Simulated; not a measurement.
Program: an electronic-structure code.

input.yaml

```yaml
crystal:
  periodic: [false, false, false]
  atoms:
    - { symbol: Ga, position_ang: [-0.132635, -0.033161, 0.174497] }
    - { symbol: H, position_ang: [0.111173, 0.281741, 1.65743] }
    - { symbol: Cl, position_ang: [1.571061, 0.173586, -1.131861] }
    - { symbol: C, position_ang: [-1.628645, -0.446061, -1.093976] }
    - { symbol: H, position_ang: [-2.534981, -1.052937, -0.880501] }
    - { symbol: H, position_ang: [-1.997519, 0.485008, -1.329374] }
    - { symbol: H, position_ang: [-1.089216, -0.68547, -1.972973] }
basis:
  gaussian: { orbitals: def2-mTZVP }
hamiltonian:
  xc: b3lyp
  dispersion: d4
md:
  timestep: 0.25
  n_steps: 25
  ensemble: npt_langevin
  temperature: 500.0
  initial_velocities: maxwell_boltzmann
  seed: 513525
  pressure: 1.0
```

Run as:

```bash
$ dft run input.yaml --threads 1 --pin off --max-ram 2048MiB --backend cpu --events-out ev --progress --plain --runs-dir out
```

Problem. Does this input run?

Solution. The input was rejected before any iteration.

```
Error: invalid value for `basis.gaussian`: such a run doesn't read md.pressure; remove what it names
```

Timing: the B3LYP-D4/def2-mTZVP dynamics run behind this (7 atoms in its input) lasted 0.02 s of wall time on one thread of Arm Neoverse V1. The host was shared, and the program was a development build.
